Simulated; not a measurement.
Results of a calculation; reference values are marked as such.
Removal energies from the roentgenium ion Rg12+, [Hg] 5f14 6p5, by Delta-SCF beside the eigenvalue of the level emptied. Code: a radial shooting solver on a logarithmic mesh with Libxc functionals. Model: scalar-relativistic Kohn-Sham, PBE, spin-polarised, spherical densities, finite nucleus; Fermi nuclear charge, rms radius of each element as measured or else 0.836 A^(1/3) + 0.57 fm. Open shells are filled with parallel spins first.

removed from,final configuration,Delta-SCF (eV),-eigenvalue (eV)
6p,[Hg] 5f14 6p4,245.97,236.48
5f,[Hg] 5f13 6p5,268.13,254.38
6s,[Xe] 4f14 5d10 5f14 6s1 6p5,324.34,313.27
5d,[Xe] 4f14 5d9 5f14 6s2 6p5,464.09,449.44

Run times: 5 timed runs behind this took 0.38 to 0.46 s of wall time each (median 0.44 s), on one thread (processor not recorded).
